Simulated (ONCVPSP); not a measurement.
Cutoff test, Ho (Z = 67), ONCV

| Quantity | Value |
| --- | --- |
| Element | Ho |
| Generator | ONCVPSP 4.0.1 |
| Type | optimised norm-conserving Vanderbilt (ONCV) |
| Functional | LDA (Perdew-Zunger) |
| Relativity | scalar-relativistic |
| Frozen core | [Kr] 4d10 |
| Valence charge | 21 |
| Reference configuration | 4f11 5s2 5p6 6s2 |
| Partial waves | 5s+6s: rc 2.50 bohr, ncon 4, nbas 9, qcut 4.2 1/bohr, 3 projectors, debl 3.8 Ha; 5p: rc 1.55 bohr, ncon 4, nbas 8, qcut 4.3 1/bohr, 2 projectors, debl 2.1 Ha; d scattering state at 0.08 Ha: rc 2.15 bohr, ncon 3, nbas 7, qcut 4.7 1/bohr, 2 projectors, debl 3.4 Ha; 4f: rc 1.05 bohr, ncon 3, nbas 8, qcut 18.5 1/bohr, local |
| Local potential | the f channel |
| Core correction | polynomial model core, fcfact 0.75 |

In the d channel the program set the typed energies aside and used 0.050, 3.450 Ha.

Problem. For each optimised wave give the share of its norm inside rc, the residual kinetic energy above qcut (Ha) and the cutoffs (Ha) for errors of 10, 1, 0.1 and 0.01 mHa per electron.

Solution.

```
         wave  norm inside rc  residual KE  10 mHa  1 mHa  0.1 mHa     0.01 mHa
           5s           0.988      2.7e-06     3.4    4.6      5.5          6.9
           6s           0.121      2.8e-05     2.5    3.7      6.9         18.2
s projector 3           0.113      5.2e-03     8.2   14.1     54.4         63.1
           5p           0.575      8.6e-03     7.0   68.6     85.9        113.6
p projector 2           0.065      3.6e-03     5.7   15.1     48.9        102.7
d projector 1           0.519      8.5e-05     6.7    9.0     11.3         32.3
d projector 2           0.123      1.7e-03     9.0   11.8     24.2         50.9
           4f           0.752      4.7e-05   110.3  126.7    143.3  not reached
```

The occupied waves need 127 Ha and 143 Ha for 1 and 0.1 mHa. Note: ghosts flagged at negative energy: s at -446.9 eV, p at -242.1 eV; GHOST(+) flagged for d at 76.5 eV, s at 178.6 eV. A true bound ghost makes a file unfit for plane-wave use. Tests left out (the all-electron energies of this program are off by 10 to 40 meV for near-neutral 4f atoms).

Run time: the ONCVPSP run behind this took 6.9 s (wall time) on one thread (processor not recorded).
